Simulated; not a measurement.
Relaxation of CH5B2F (9 atoms, charge 0, multiplicity 1), to a largest force component of 0.015 eV/Å in at most 40 steps.

Theory: RKS PBE0/def2-SVP.

```xyz
9
Properties=species:S:1:pos:R:3:forces:R:3
B -0.170 1.277 -0.964 -0.39 -0.41 0.44
B 0.582 0.018 -0.206 1.27 -0.73 0.15
C 2.126 -0.300 -0.443 -0.73 0.38 0.01
F -0.026 -0.824 0.631 -0.37 0.00 0.11
H -0.715 1.155 -1.993 -0.30 -0.09 -1.02
H -0.271 2.333 -0.467 0.11 0.99 0.38
H 2.655 0.461 -1.010 0.29 0.32 -0.27
H 2.218 -1.243 -0.984 -0.03 -0.41 -0.25
H 2.639 -0.442 0.507 0.16 -0.04 0.45
```

Q: Where does it end, and by what steps?

A: The run converged. After 7 steps the energy has fallen by 0.100 eV; H5 moved furthest, 0.05 Å.

| step | energy less start (eV) | largest force component (eV/Å) | accepted |
| --- | --- | --- | --- |
| 0 | 0.0000 | 1.272 | yes |
| 1 | -0.0280 | 0.874 | yes |
| 2 | -0.0946 | 0.250 | yes |
| 3 | -0.0986 | 0.160 | yes |
| 4 | -0.0995 | 0.062 | yes |
| 5 | -0.0999 | 0.046 | yes |
| 6 | -0.1002 | 0.032 | yes |
| 7 | -0.1003 | 0.010 | yes |

```xyz
9
Properties=species:S:1:pos:R:3
B -0.213 1.272 -0.947
B 0.610 -0.003 -0.200
C 2.134 -0.299 -0.442
F -0.038 -0.830 0.632
H -0.722 1.161 -2.040
H -0.272 2.375 -0.447
H 2.671 0.460 -1.028
H 2.215 -1.262 -0.979
H 2.652 -0.439 0.522
```

Time of the run: 19 s on 1 thread of Arm Neoverse V2, on a shared host, peak memory 0.14 GiB.
